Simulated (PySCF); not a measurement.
PySCF input (CCSD(T)/cc-pVDZ):

```python
from pyscf import gto, scf, mp, cc as ccmod

mol = gto.M(
    atom='''
    Al   -0.43822740   -0.34384189   -0.42576356
    O     0.58408405    0.40884427    0.57893268
    H     1.02428373    1.19919039    0.90346484
    ''',
    basis='cc-pvdz',
    charge=1,
    spin=1,
    verbose=4,
)

mf = scf.UHF(mol)
mf.conv_tol = 1e-10
mf.max_cycle = 100
mf.kernel()
mo, _, stable, _ = mf.stability(return_status=True)
if not stable:
    mf.kernel(mf.make_rdm1(mo, mf.mo_occ))
mp2 = mp.MP2(mf, frozen=6).run()
cc = ccmod.CCSD(mf, frozen=6)
cc.max_cycle = 100
cc.kernel()
et = cc.ccsd_t()
print(f'E(CCSD(T)) = {cc.e_tot + et:.9f}')
```

End of the output:

```
Extra cycle  E= -317.114811378572  delta_E= -3.81e-12  |g|= 1.06e-06  |ddm|= 2.46e-06
converged SCF energy = -317.114811378572  <S^2> = 0.75207455  2S+1 = 2.0020735
uhf_internal: lowest eigs of H = [0.34614888 0.35576331 0.3953036 ]
<class 'pyscf.scf.uhf.UHF'> wavefunction is stable in the internal stability analysis

******** <class 'pyscf.mp.ump2.UMP2'> ********
nocc = (np.int64(5), np.int64(4)), nmo = (31, 31)
frozen orbitals 6
E(UMP2) = -317.32930144396  E_corr = -0.214490065388312
E(SCS-UMP2) = -317.322474569785  E_corr = -0.207663191212956
E_corr(same-spin) = -0.0573748699073286
E_corr(oppo-spin) = -0.157115195480983

******** <class 'pyscf.cc.uccsd.UCCSD'> ********
CC2 = 0
CCSD nocc = (np.int64(5), np.int64(4)), nmo = (31, 31)
frozen orbitals 6
max_cycle = 100
direct = 0
conv_tol = 1e-07
conv_tol_normt = 1e-06
diis_space = 6
diis_start_cycle = 0
diis_start_energy_diff = 1e+09
Init t2, MP2 energy = -0.214490091003307
Init E_corr(UCCSD) = -0.214490091004505
cycle = 1  E_corr(UCCSD) = -0.212305895327317  dE = 0.00218419568  norm(t1,t2) = 0.0740853
cycle = 2  E_corr(UCCSD) = -0.21841185712746  dE = -0.0061059618  norm(t1,t2) = 0.0243784
cycle = 3  E_corr(UCCSD) = -0.218515702652099  dE = -0.000103845525  norm(t1,t2) = 0.0186316
cycle = 4  E_corr(UCCSD) = -0.220076296230774  dE = -0.00156059358  norm(t1,t2) = 0.00953928
cycle = 5  E_corr(UCCSD) = -0.220037485233779  dE = 3.8810997e-05  norm(t1,t2) = 0.00260087
cycle = 6  E_corr(UCCSD) = -0.219940413257342  dE = 9.70719764e-05  norm(t1,t2) = 0.00144152
cycle = 7  E_corr(UCCSD) = -0.219953115955409  dE = -1.27026981e-05  norm(t1,t2) = 0.000790903
cycle = 8  E_corr(UCCSD) = -0.219976412938008  dE = -2.32969826e-05  norm(t1,t2) = 0.000298608
cycle = 9  E_corr(UCCSD) = -0.219977978206175  dE = -1.56526817e-06  norm(t1,t2) = 0.000153707
cycle = 10  E_corr(UCCSD) = -0.219976161258414  dE = 1.81694776e-06  norm(t1,t2) = 5.64447e-05
cycle = 11  E_corr(UCCSD) = -0.219976055971353  dE = 1.0528706e-07  norm(t1,t2) = 2.19796e-05
cycle = 12  E_corr(UCCSD) = -0.219975236494832  dE = 8.19476521e-07  norm(t1,t2) = 9.63142e-06
cycle = 13  E_corr(UCCSD) = -0.219975187686374  dE = 4.88084586e-08  norm(t1,t2) = 4.19464e-06
cycle = 14  E_corr(UCCSD) = -0.219975127722949  dE = 5.99634245e-08  norm(t1,t2) = 2.06594e-06
cycle = 15  E_corr(UCCSD) = -0.219975142391051  dE = -1.46681018e-08  norm(t1,t2) = 9.38496e-07
UCCSD converged
E(UCCSD) = -317.3347865209631  E_corr = -0.219975142391051
UCCSD(T) correction = -0.00530414899474279
E(CCSD(T)) = -317.340090670
```
